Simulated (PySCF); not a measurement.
1-bromo-1-chloroethene, C₂H₂BrCl, SMILES C=C(Cl)Br, point group Cs.

Force field and properties: PBE0/pcSseg-1 (PySCF, grid level 2). Vibrational terms come from second-order perturbation theory with semi-diagonal cubic constants, by steps of ±0.6 along the normal coordinates of each isotopologue. The parent has the commonest isotopes.

Equilibrium geometry (Å):

```
atom        x        y        z
  C1  -0.7647  -0.1705  -0.1816
  C2   0.4911   0.1479   0.0883
 Cl3   1.0711   1.7751   0.0610
 Br4   1.7866  -1.1419   0.5333
  H5  -1.0878  -1.2061  -0.1530
  H6  -1.4838   0.6035  -0.4344
```

(1) Give the equilibrium and ground-state rotational constants (MHz) of parent; ¹³C at 1; ²H at 5; ²H at 5, ²H at 6; ²H at 6; ¹³C at 2; ¹³C at 1, ⁸¹Br at 4.

(2) How is the parent's vibrational correction B0 − Be made up?

(3) And its quartic centrifugal distortion constants from the harmonic force field?

(4) Which nuclear quadrupole couplings χaa, χbb, χcc (MHz) does the parent show, at equilibrium and averaged?

A mode lies under 250 cm⁻¹, where this perturbation treatment is rough.

Results:

(1) 
```json
{"species": "parent", "Ae": "6990.2", "Be": "2105", "Ce": "1617.8", "A0": "6948.5", "B0": "2099.5", "C0": "1610.9", "Δ0 (u Å²)": "0.266", "harmonic ZPE (cm⁻¹)": "7296"}
{"species": "¹³C at 1", "Ae": "6673.9", "Be": "2098.1", "Ce": "1596.3", "A0": "6634.7", "B0": "2092.6", "C0": "1589.5", "Δ0 (u Å²)": "0.272", "harmonic ZPE (cm⁻¹)": "7255"}
{"species": "²H at 5", "Ae": "6406.5", "Be": "2104.9", "Ce": "1584.4", "A0": "6370.9", "B0": "2099.3", "C0": "1577.6", "Δ0 (u Å²)": "0.274", "harmonic ZPE (cm⁻¹)": "6605"}
{"species": "²H at 5, ²H at 6", "Ae": "6041.3", "Be": "2072.8", "Ce": "1543.3", "A0": "6010.1", "B0": "2066.9", "C0": "1536.7", "Δ0 (u Å²)": "0.277", "harmonic ZPE (cm⁻¹)": "5914"}
{"species": "²H at 6", "Ae": "6549.8", "Be": "2072.9", "Ce": "1574.6", "A0": "6514.8", "B0": "2067.1", "C0": "1567.9", "Δ0 (u Å²)": "0.272", "harmonic ZPE (cm⁻¹)": "6608"}
{"species": "¹³C at 2", "Ae": "6960.5", "Be": "2101.3", "Ce": "1614.1", "A0": "6919.6", "B0": "2096.1", "C0": "1607.4", "Δ0 (u Å²)": "0.267", "harmonic ZPE (cm⁻¹)": "7252"}
{"species": "¹³C at 1, ⁸¹Br at 4", "Ae": "6669.8", "Be": "2077.2", "Ce": "1583.9", "A0": "6630.7", "B0": "2071.8", "C0": "1577.2", "Δ0 (u Å²)": "0.272", "harmonic ZPE (cm⁻¹)": "7254"}
```

Δ0 = Ic − Ia − Ib from the ground-state constants.

(2) 
```tsv
axis	harmonic	Coriolis	cubic	total (MHz)
a	12.4	-2.03	-52	-41.6
b	2.44	-0.188	-7.74	-5.49
c	0.67	-0.155	-7.36	-6.84
```

(3) Asymmetric top, A reduction, Ir representation: ΔJ = 0.345 kHz, ΔJK = -0.464 kHz, ΔK = 7.03 kHz, δJ = 0.1 kHz, δK = 1.11 kHz.

(4) 35Cl at 3: -24.7, -11.6, 36.4 and -24.3, -11.8, 36.1; 79Br at 4: 484.9, -201.6, -283.3 and 482.1, -200.4, -281.7.

Cost: the PySCF run behind this (6 atoms in its input) needed 26 min of wall time on one thread of Arm Neoverse V1, with a peak memory of 0.67 GiB. The host was shared, so the time is rough.
